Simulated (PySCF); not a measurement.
Members of one series of related molecules.

All values: PBE0/pcSseg-1 (PySCF) at GFN2-xTB geometries, gas phase, one conformer each.

Task: Rank by HOMO energy, lowest first.
A. `F[C@@H]([SiH3])C[SiH2][SiH2]S[SiH3]`
B. `CS[SiH2][SiH2]C[C@H](F)[SiH3]`
C. `F[C@@H]([SiH3])CC[SiH2]S[SiH3]`
D. `F[C@@]1([SiH3])C[SiH2][Si@@H]1S[SiH3]`
E. `F[C@H]([SiH3])C[SiH2]CS[SiH3]`
F. `F[C@H]([SiH3])C[SiH2][SiH2]O[SiH3]`

Result: F (-7.72 eV), C (-7.28 eV), D (-7.13 eV), A (-6.97 eV), E (-6.64 eV), B (-6.49 eV).

Task: Rank by the highest IAO charge on any atom, highest value first.
A. `[C@]1(F)([SiH3])C[SiH2][Si@@H]1S[SiH3]`
B. `F[C@H]([SiH3])C[SiH2]CS[SiH3]`
C. `F[C@@H]([SiH3])[C@H]1[SiH2][SiH2]S[SiH2]1`
D. `F[C@@H]([SiH3])C[SiH2][SiH2]S[SiH3]`
E. `C[C@H](F)C[SiH2][SiH2]S[SiH3]`
F. `F[C@H]([SiH3])C[SiH2][SiH2]O[SiH3]`

Result: F (+0.892 e), B (+0.763 e), C (+0.685 e), D (+0.599 e), A (+0.584 e), E (+0.555 e).

Task: Rank by the lowest IAO charge on any atom, lowest value first.
A. `F[C@H]([SiH3])C[SiH2][SiH2]O[SiH3]`
B. `F[C@@H]([SiH3])[C@H]1[SiH2][SiH2]S[SiH2]1`
C. `[SiH3]SC[SiH2]C[C@@H]([SiH3])F`
D. `C[C@H](F)C[SiH2][SiH2]S[SiH3]`

Result: A (-0.897 e), B (-0.647 e), C (-0.622 e), D (-0.540 e).

All values together:

```
                                   SMILES                           change     formula  μ (D)  HOMO (eV)  LUMO (eV)  lowest IAO charge (e)  highest IAO charge (e)  lowest Hirshfeld charge (e)  highest Hirshfeld charge (e)
      F[C@@H]([SiH3])C[SiH2][SiH2]S[SiH3]                           parent  C2H13FSSi4   3.41      -6.97      -0.53             -0.533 (C)             +0.599 (Si)                   -0.197 (S)                   +0.316 (Si)
            CS[SiH2][SiH2]C[C@H](F)[SiH3]                 Si replaced by C  C3H13FSSi3   3.36      -6.49      -0.35             -0.531 (C)             +0.600 (Si)                   -0.167 (C)                   +0.316 (Si)
            C[C@H](F)C[SiH2][SiH2]S[SiH3]                 Si replaced by C  C3H13FSSi3   2.83      -7.03      -0.46             -0.540 (C)             +0.555 (Si)                   -0.205 (S)                   +0.296 (Si)
                   FCC[SiH2][SiH2]S[SiH3]  terminal Si group replaced by H  C2H11FSSi3   3.32      -7.00      -0.54             -0.541 (C)             +0.547 (Si)                   -0.195 (S)                   +0.292 (Si)
     F[C@@H]([SiH3])C[SiH]1[SiH2]S[SiH2]1  ring closed by a new Si-Si bond  C2H11FSSi4   4.32      -6.97      -1.03             -0.525 (C)             +0.600 (Si)                   -0.213 (S)                   +0.317 (Si)
    F[C@@]1([SiH3])C[SiH2][Si@@H]1S[SiH3]   ring closed by a new Si-C bond  C2H11FSSi4   0.59      -7.13      -0.99             -0.539 (C)             +0.584 (Si)                   -0.187 (S)                   +0.304 (Si)
F[C@@H]([SiH3])[C@H]1[SiH2][SiH2]S[SiH2]1   ring closed by a new Si-C bond  C2H11FSSi4   2.62      -7.16      -0.73             -0.647 (C)             +0.685 (Si)                   -0.203 (C)                   +0.313 (Si)
            F[C@H]([SiH3])C[SiH2]CS[SiH3]                 Si replaced by C  C3H13FSSi3   1.62      -6.64       0.09             -0.622 (C)             +0.763 (Si)                   -0.169 (C)                   +0.329 (Si)
       F[C@H]([SiH3])C[SiH2][SiH2]O[SiH3]                  S replaced by O  C2H13FOSi4   1.89      -7.72      -0.43             -0.897 (O)             +0.892 (Si)                   -0.308 (O)                   +0.390 (Si)
   F[C@@H]1C[Si@@H]([SiH2]S[SiH3])[SiH2]1  ring closed by a new Si-Si bond  C2H11FSSi4   2.13      -7.29      -1.35             -0.539 (C)             +0.557 (Si)                   -0.200 (S)                   +0.300 (Si)
           F[C@@H]([SiH3])CC[SiH2]S[SiH3]                 Si replaced by C  C3H13FSSi3   1.07      -7.28      -0.06             -0.533 (C)             +0.697 (Si)                   -0.187 (S)                   +0.323 (Si)
```

Conformers: `[F:1][C@@H:2]([SiH3:3])[CH2:4][SiH2:5][SiH2:6][S:7][SiH3:8]` with F1–C2–C4–Si5 56°, C2–C4–Si5–Si6 -59°, C4–Si5–Si6–S7 -154°, Si5–Si6–S7–Si8 -67°; `[CH3:1][S:2][SiH2:3][SiH2:4][CH2:5][C@H:6]([F:7])[SiH3:8]` with C1–S2–Si3–Si4 61°, S2–Si3–Si4–C5 151°, Si3–Si4–C5–C6 61°, Si4–C5–C6–F7 -54°; `[CH3:1][C@H:2]([F:3])[CH2:4][SiH2:5][SiH2:6][S:7][SiH3:8]` with C1–C2–C4–Si5 177°, C2–C4–Si5–Si6 -60°, C4–Si5–Si6–S7 -162°, Si5–Si6–S7–Si8 -176°; `[F:1][CH2:2][CH2:3][SiH2:4][SiH2:5][S:6][SiH3:7]` with F1–C2–C3–Si4 58°, C2–C3–Si4–Si5 -62°, C3–Si4–Si5–S6 -162°, Si4–Si5–S6–Si7 -67°; `[F:1][C@@H:2]([SiH3:3])[CH2:4][SiH:5]1[SiH2:6][S:7][SiH2:8]1` with F1–C2–C4–Si5 50°, C2–C4–Si5–Si6 -72°; `[F:1][C@@:2]1([SiH3:3])[CH2:4][SiH2:5][Si@@H:6]1[S:7][SiH3:8]` with Si5–Si6–S7–Si8 -160°, F1–C2–C4–Si5 98°, C2–C4–Si5–Si6 9°, C4–Si5–Si6–S7 106°, F1–C2–Si6–Si5 -102°; `[F:1][C@@H:2]([SiH3:3])[C@H:4]1[SiH2:5][SiH2:6][S:7][SiH2:8]1` with F1–C2–C4–Si5 -57°, C2–C4–Si5–Si6 158°, C4–Si5–Si6–S7 -11°, Si5–Si6–S7–Si8 -11°, Si6–S7–Si8–C4 31°; `[F:1][C@H:2]([SiH3:3])[CH2:4][SiH2:5][CH2:6][S:7][SiH3:8]` with F1–C2–C4–Si5 -54°, C2–C4–Si5–C6 -179°, C4–Si5–C6–S7 158°, Si5–C6–S7–Si8 70°; `[F:1][C@H:2]([SiH3:3])[CH2:4][SiH2:5][SiH2:6][O:7][SiH3:8]` with F1–C2–C4–Si5 -58°, C2–C4–Si5–Si6 57°, C4–Si5–Si6–O7 160°, Si5–Si6–O7–Si8 68°; `[F:1][C@@H:2]1[CH2:3][Si@@H:4]([SiH2:5][S:6][SiH3:7])[SiH2:8]1` with C3–Si4–Si5–S6 153°, Si4–Si5–S6–Si7 -174°, F1–C2–C3–Si4 -129°, C2–C3–Si4–Si5 -116°, C3–Si4–Si8–C2 -5°, F1–C2–Si8–Si4 126°; `[F:1][C@@H:2]([SiH3:3])[CH2:4][CH2:5][SiH2:6][S:7][SiH3:8]` with F1–C2–C4–C5 63°, C2–C4–C5–Si6 180°, C4–C5–Si6–S7 -60°, C5–Si6–S7–Si8 -175°.

Task: Give the shifts from the parent, `F[C@@H]([SiH3])C[SiH2][SiH2]S[SiH3]`.

Result: 
```tsv
SMILES	change in μ (D)	change in HOMO (eV)	change in LUMO (eV)
CS[SiH2][SiH2]C[C@H](F)[SiH3]	-0.05	+0.48	+0.18
C[C@H](F)C[SiH2][SiH2]S[SiH3]	-0.58	-0.06	+0.07
FCC[SiH2][SiH2]S[SiH3]	-0.09	-0.03	-0.01
F[C@@H]([SiH3])C[SiH]1[SiH2]S[SiH2]1	+0.91	0.00	-0.50
F[C@@]1([SiH3])C[SiH2][Si@@H]1S[SiH3]	-2.82	-0.16	-0.46
F[C@@H]([SiH3])[C@H]1[SiH2][SiH2]S[SiH2]1	-0.79	-0.19	-0.20
F[C@H]([SiH3])C[SiH2]CS[SiH3]	-1.79	+0.33	+0.62
F[C@H]([SiH3])C[SiH2][SiH2]O[SiH3]	-1.52	-0.75	+0.10
F[C@@H]1C[Si@@H]([SiH2]S[SiH3])[SiH2]1	-1.28	-0.32	-0.82
F[C@@H]([SiH3])CC[SiH2]S[SiH3]	-2.34	-0.31	+0.47
```

Timing: 11 timed runs behind this (PBE0/pcSseg-1 NMR shielding; inputs of 18 to 21 atoms) took 34 to 69 s of wall time each (median 59 s), on one thread of Arm Neoverse V1 or Arm Neoverse V2. The hosts were shared with other jobs, which can slow a run.
